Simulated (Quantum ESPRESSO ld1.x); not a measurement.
Results of a calculation; reference values are marked as such.
The nobelium ion No2+, 100 electrons, occupied as [Rn] 5f14. Code: ld1.x of Quantum ESPRESSO 7.5. Model: scalar-relativistic Kohn-Sham, LDA (Slater exchange, VWN5 correlation), spin-polarised, spherical densities, point nucleus.

X-ray form factor f0, the Fourier transform of the density (f0(0) = 100):

sin(theta)/lambda (1/angstrom),f0 (electrons)
0.05,99.070
0.1,96.440
0.15,92.525
0.2,87.846
0.25,82.880
0.3,77.982
0.4,69.123
0.5,61.807
0.6,55.825
0.8,46.682
1,40.023
1.25,33.767
1.5,28.758
2,20.999

Timing: the run behind this took 0.99 s of wall time on one thread (processor not recorded).
